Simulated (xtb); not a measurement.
C₃H₃ (SMILES [CH]1C=C1), doublet, at a GFN2-xTB geometry.

Input for xtb:
```
$ xtb mol.xyz --gfn 2 --uhf 1 --etemp 3000 --json

# file mol.xyz
6

C      0.01137253     0.00043044     0.89107543
C      0.06264617    -0.66008582    -0.41729858
C      0.04247067     0.66144996    -0.41767946
H     -0.79304238    -0.01164344     1.60888743
H      0.07098274    -1.56700412    -0.97228411
H      0.02312338     1.56788010    -0.97318762
```

### Question
What is the computed total energy (a free energy at this electronic temperature) (GFN2-xTB in xtb)?

### Answer
-7.751211 Ha

### Question
Give the dipole moment at the level GFN2-xTB.

### Answer
1.375 D

### Question
Give the partial charges in atom order at the level GFN2-xTB.

### Answer
C1 -0.11, C2 -0.01, C3 -0.01, H4 0.03, H5 0.05, H6 0.05
